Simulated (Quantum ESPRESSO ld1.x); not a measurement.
Pa8+, 83 electrons, occupied as [Hg] 6p3.

Method: scalar-relativistic Kohn-Sham, LDA (Slater exchange, VWN5 correlation), spin-polarised, spherical densities, point nucleus; open shells are filled with parallel spins first; computed with ld1.x of Quantum ESPRESSO 7.5.

Energy parts (eV):
| part | energy |
|---|---|
| total | -739558.9 |
| kinetic | 866780.2 |
| electron-nucleus | -1861393.2 |
| Hartree | 267177.0 |
| exchange-correlation | -12122.9 |

Orbitals (lengths in bohr, moments of r in powers of bohr; <r^-3> diverges for s and p1/2):
| orbital | occ. | eigenvalue (eV) | <r^-3> |
|---|---|---|---|
| 1s up | 1 | -113076 | - |
| 1s down | 1 | -113075 | - |
| 2s up | 1 | -21140.3 | - |
| 2s down | 1 | -21140.2 | - |
| 2p up | 3 | -17641.8 | 45350 |
| 2p down | 3 | -17641.6 | 45350 |
| 3s up | 1 | -5395.31 | - |
| 3s down | 1 | -5395.19 | - |
| 3p up | 3 | -4422.00 | 10950 |
| 3p down | 3 | -4421.87 | 10950 |
| 3d up | 5 | -3564.77 | 1229 |
| 3d down | 5 | -3564.66 | 1229 |
| 4s up | 1 | -1441.58 | - |
| 4s down | 1 | -1441.41 | - |
| 4p up | 3 | -1123.52 | 2865 |
| 4p down | 3 | -1123.33 | 2865 |
| 4d up | 5 | -799.343 | 292.2 |
| 4d down | 5 | -799.144 | 292.2 |
| 4f up | 7 | -453.810 | 64.88 |
| 4f down | 7 | -453.605 | 64.90 |
| 5s up | 1 | -397.942 | - |
| 5s down | 1 | -397.511 | - |
| 5p up | 3 | -299.436 | 678.7 |
| 5p down | 3 | -298.945 | 679.8 |
| 5d up | 5 | -194.439 | 56.95 |
| 5d down | 5 | -193.672 | 57.41 |
| 6s up | 1 | -139.602 | - |
| 6s down | 1 | -137.004 | - |
| 6p up | 3 | -111.165 | 156.8 |
| 6p down | 0 | -108.255 | 158.0 |

The highest occupied level is 6p up at -111.16 eV. Spin moment in Bohr magnetons: 3. For comparison, the ionisation energy in NIST's Atomic Spectra Database is 111 eV (theoretical). In exact Kohn-Sham theory the highest level is minus the ionisation energy, but local and semilocal functionals leave it too shallow, through self-interaction and a potential that decays too fast; potentials with the right tail come closer.

Beside tabulated values, note that scalar-relativistic runs lack spin-orbit coupling.

Time and hardware: the run behind this took 0.84 s on one thread (processor not recorded).
